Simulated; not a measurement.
The europium ion Eu11+, 52 electrons, occupied as [Kr] 4d8 4f4 5s2 5p2 (not the ground configuration).

Method: Dirac Kohn-Sham, LDA (Slater exchange, VWN5 correlation), spin-unpolarised, spherical densities, finite nucleus; open shells fill j = l - 1/2 first; Fermi nuclear charge, rms radius 5.1115 fm; computed with a radial shooting solver on a logarithmic mesh with Libxc functionals.

Energy parts (eV):
part                      energy
total                 -293864.87
kinetic                319578.33
electron-nucleus      -710022.79
Hartree                102759.56
exchange-correlation    -6179.97

Orbitals (lengths in bohr, moments of r in powers of bohr; r(90%) holds 90 % of the orbital's charge):
orbital  occ.  eigenvalue (eV)  r(90%)      <r^4>   <1/r>  small-component weight
1s1/2       2        -48494.64  0.0404  1.229e-06   70.16                5.49e-02
2s1/2       2        -8151.993   0.147  0.0001958   16.71                1.21e-02
2p1/2       2        -7749.346   0.130  0.0001213   16.70                1.22e-02
2p3/2       4        -7102.093   0.139  0.0001578   14.82                1.13e-02
3s1/2       2        -1968.184   0.366   0.007648   6.085                3.81e-03
3p1/2       2        -1793.910   0.359   0.006963   6.004                3.76e-03
3p3/2       4        -1661.750   0.377   0.008476   5.529                3.52e-03
3d3/2       4        -1359.149   0.349   0.006161   5.409                3.40e-03
3d5/2       6        -1330.331   0.354   0.006548   5.290                3.33e-03
4s1/2       2        -559.6270   0.799     0.1766   2.587                1.25e-03
4p1/2       2        -491.5178   0.822     0.1969   2.490                1.19e-03
4p3/2       4        -460.7212   0.860     0.2358   2.332                1.11e-03
4d3/2       4        -347.5327   0.921     0.3045   2.143                9.62e-04
4d5/2       4        -341.7412   0.933     0.3211   2.105                9.41e-04
5s1/2       2        -215.5567    1.63      3.109   1.177                3.98e-04
4f5/2       4        -205.3153    1.08     0.5686   1.765                6.79e-04
4f7/2       0        -204.3236    1.09     0.5807   1.754                6.73e-04
5p1/2       2        -191.5246    1.73      3.880   1.109                3.63e-04
5p3/2       0        -184.0203    1.79      4.471   1.059                3.44e-04
5d3/2       0        -145.8916    2.02      7.175  0.9360                2.84e-04
5d5/2       0        -144.5540    2.04      7.440  0.9258                2.80e-04
6s1/2       0        -113.3734    2.84      29.46  0.6646                1.83e-04

The highest occupied level is 5p1/2 at -191.52 eV. The configuration is held as typed, so some empty levels lie below it. The electron density at the nucleus is 5.773e+05 e/bohr^3. The density falls to 0.001 e/bohr^3 at r = 2.40 bohr.

The calculation behind this needed 0.13 s (wall time) on one thread (processor not recorded).
